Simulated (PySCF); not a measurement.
Isomers of C7H9FSi, one GFN2-xTB conformer each. Single-point energies are computed at PBE0/pcSseg-1 (PySCF, gas phase, no added dispersion term), electronic only.

```tsv
SMILES	GFN2-xTB relative energy (kcal/mol)
C[C@@H]1[SiH2]C=C1C#CCF	27.3
CC#C[C@@H]1[SiH2]C=C[C@@H]1F	11.9
C=C(F)C(=C)C#CC[SiH3]	23.6
C#C[C@@H]1[SiH2]/C(=C/C)[C@H]1F	25.5
C#C[Si@H]1[C@H](C(=C)C)[C@@H]1F	53.9
FCC1=C[C@@]2([SiH3])C=C[C@@H]12	20.5
C=CC#C[C@@]1([SiH3])C[C@H]1F	25.6
C/C=C\C1=C(F)C=C[SiH2]1	0.0
CC#CC1=C(F)CC[SiH2]1	1.2
```

Conformers: `[CH3:1][C:2]#[C:3][C@@H:4]1[SiH2:5][CH:6]=[CH:7][C@@H:8]1[F:9]` with C3–C4–Si5–C6 -93°, C4–Si5–C6–C7 -14°, C6–C7–C8–F9 148°, C3–C4–C8–C7 86°; `[CH2:1]=[C:2]([F:3])[C:4](=[CH2:5])[C:6]#[C:7][CH2:8][SiH3:9]` with C1–C2–C4–C5 -178°; `[CH:1]#[C:2][C@@H:3]1[SiH2:4]/[C:5](=[CH:6]/[CH3:7])[C@H:8]1[F:9]` with C2–C3–Si4–C5 -126°, C3–Si4–C5–C6 -170°, Si4–C5–C8–F9 -128°, C2–C3–C8–C5 131°; `[CH:1]#[C:2][Si@H:3]1[C@H:4]([C:5](=[CH2:6])[CH3:7])[C@@H:8]1[F:9]` with Si3–C4–C5–C6 151°; `[F:1][CH2:2][C:3]1=[CH:4][C@@:5]2([SiH3:6])[CH:7]=[CH:8][C@@H:9]12` with F1–C2–C3–C4 125°; `[CH3:1]/[CH:2]=[CH:3]\[C:4]1=[C:5]([F:6])[CH:7]=[CH:8][SiH2:9]1` with C2–C3–C4–C5 180°; `[CH3:1][C:2]#[C:3][C:4]1=[C:5]([F:6])[CH2:7][CH2:8][SiH2:9]1` with C4–C5–C7–C8 11°, C5–C7–C8–Si9 -15°, C7–C8–Si9–C4 13°, C3–C4–Si9–C8 173°.

**Question.** What does PBE0/pcSseg-1 give for the same structures?

**Answer.** 
```
                         SMILES  PBE0/pcSseg-1 E (Eh)  PBE0/pcSseg-1 (kcal/mol)  GFN2-xTB (kcal/mol)  point group
        C/C=C\C1=C(F)C=C[SiH2]1            -660.84295                       0.0                  0.0            –
           CC#CC1=C(F)CC[SiH2]1            -660.83044                       7.8                  1.2           C1
   CC#C[C@@H]1[SiH2]C=C[C@@H]1F            -660.81101                      20.0                 11.9           C1
          C=C(F)C(=C)C#CC[SiH3]            -660.78401                      37.0                 23.6           C1
        C[C@@H]1[SiH2]C=C1C#CCF            -660.78181                      38.4                 27.3           C1
C#C[C@@H]1[SiH2]/C(=C/C)[C@H]1F            -660.78033                      39.3                 25.5           C1
FCC1=C[C@@]2([SiH3])C=C[C@@H]12            -660.76714                      47.6                 20.5           C1
   C=CC#C[C@@]1([SiH3])C[C@H]1F            -660.76525                      48.8                 25.6           C1
C#C[Si@H]1[C@H](C(=C)C)[C@@H]1F            -660.75934                      52.5                 53.9           C1
```

Both levels put the same isomer lowest; measured from each level's own lowest isomer, the values differ by up to 27.1 kcal/mol (FCC1=C[C@@]2([SiH3])C=C[C@@H]12: 20.5 against 47.6). As drawn, the highest has a three-membered ring and a C≡C bond, which the lowest lacks. Neighbours under 2.5 kcal/mol apart (C=C(F)C(=C)C#CC[SiH3] and C[C@@H]1[SiH2]C=C1C#CCF; C[C@@H]1[SiH2]C=C1C#CCF and C#C[C@@H]1[SiH2]/C(=C/C)[C@H]1F; FCC1=C[C@@]2([SiH3])C=C[C@@H]12 and C=CC#C[C@@]1([SiH3])C[C@H]1F) can change places with a better method, another conformer or zero-point energy.

**Question.** Which frontier levels, dipoles and rotational constants go with these structures?

**Answer.** 
```
                         SMILES  HOMO (eV, PBE0/pcSseg-1)  LUMO (eV)  dipole (D)       A, B, C (MHz)
        C/C=C\C1=C(F)C=C[SiH2]1                     -6.04      -1.83        1.68   2050, 1146, 745.1
           CC#CC1=C(F)CC[SiH2]1                     -6.44      -0.45        1.23  2274, 846.8, 629.7
   CC#C[C@@H]1[SiH2]C=C[C@@H]1F                     -6.89      -0.49        1.48   1858, 1042, 807.5
          C=C(F)C(=C)C#CC[SiH3]                     -6.79      -1.34        2.31  2868, 571.6, 487.5
        C[C@@H]1[SiH2]C=C1C#CCF                     -7.04      -1.16        1.43  3511, 560.8, 499.5
C#C[C@@H]1[SiH2]/C(=C/C)[C@H]1F                     -7.23      -0.80        2.13  2244, 942.0, 747.9
FCC1=C[C@@]2([SiH3])C=C[C@@H]12                     -7.12      -0.64        1.88  2494, 895.6, 772.5
   C=CC#C[C@@]1([SiH3])C[C@H]1F                     -6.66      -0.76        1.67  1818, 803.7, 611.0
C#C[Si@H]1[C@H](C(=C)C)[C@@H]1F                     -6.63      -0.77        1.89  2261, 834.1, 727.3
```

Time and hardware: 9 timed runs behind this (PBE0/pcSseg-1 NMR shielding; inputs of 18 atoms) took 41 to 93 s of wall time each (median 70 s), on one thread of Arm Neoverse N1 or Arm Neoverse V1. The hosts were shared with other jobs, which can slow a run.
